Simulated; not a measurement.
Reactions of C2H7FGeSi, SMILES `C=C[SiH](F)[GeH3]`.

Program: an electronic-structure code. Geometries: PBE0-D4/def2-TZVP. ΔE: electronic, gas phase. CCSD(T)/CBS is the MP2 limit (def2-TZVPP, def2-QZVPP) plus CCSD(T) − MP2 in def2-TZVPP, frozen cores. This one scheme is used for every species. For Br, Ge outer-core shells are correlated without core-valence functions, which leaves a few kJ/mol of doubt a bond. Scalar relativity is left out up to krypton. Each species was taken in one conformer, which may not be the lowest.

```json
{"reaction": "`C=C[SiH](F)[GeH3]` + H–F → `F[SiH](F)[GeH3]` + `C=C`", "CCSD(T)/CBS(def2) (kcal/mol)": "-32.5"}
{"reaction": "`C=C[SiH](F)[GeH3]` + HBr → `C=C[SiH](F)Br` + GeH₄", "CCSD(T)/CBS(def2) (kcal/mol)": "-22.9"}
{"reaction": "`C=C[SiH](F)[GeH3]` + `BO` → `BO[SiH](F)C=C` + GeH₄", "CCSD(T)/CBS(def2) (kcal/mol)": "?"}
{"reaction": "`C=C[SiH](F)[GeH3]` + H₂S → `F[SiH](S)[GeH3]` + `C=C`", "CCSD(T)/CBS(def2) (kcal/mol)": "-14.5"}
{"reaction": "`C=C[SiH](F)[GeH3]` → `C=[CH][GeH3]` + `F[SiH]`", "CCSD(T)/CBS(def2) (kcal/mol)": "?"}
{"reaction": "`C=C[SiH](F)[GeH3]` + `N[SiH2]F` → `C=C[SiH](F)N[SiH2]F` + GeH₄", "CCSD(T)/CBS(def2) (kcal/mol)": "-16.8"}
{"reaction": "`C=C[SiH](F)[GeH3]` + `O[SiH3]` → `C=C[SiH](F)O[SiH3]` + GeH₄", "CCSD(T)/CBS(def2) (kcal/mol)": "-30.0"}
```

Question: Fill in the missing values. (An estimate is asked.)

Answer: The calculation gave: `C=C[SiH](F)[GeH3]` + `BO` → `BO[SiH](F)C=C` + GeH₄: -23.5 kcal/mol; `C=C[SiH](F)[GeH3]` → `C=[CH][GeH3]` + `F[SiH]`: +55.6 kcal/mol.

Largest T1 diagnostic: 0.015, for `F[SiH]`.

Wall times of runs on species here (2 to 14 atoms): PBE0-D4/def2-TZVPP single point (17 runs), 0.15 to 6.5 s each on 2 to 4 threads, plus one NVIDIA H100 GPU for 3 of the runs; PBE0-D4/def2-TZVP vibrational analysis (14 runs), 1.2 s to 2 min each on 2 to 4 threads, plus one NVIDIA H100 GPU for 3 of the runs. They ran on various AMD EPYC, Arm Neoverse and Intel Xeon processors (where recorded). Some hosts and some GPUs were shared, and the program was a development build.
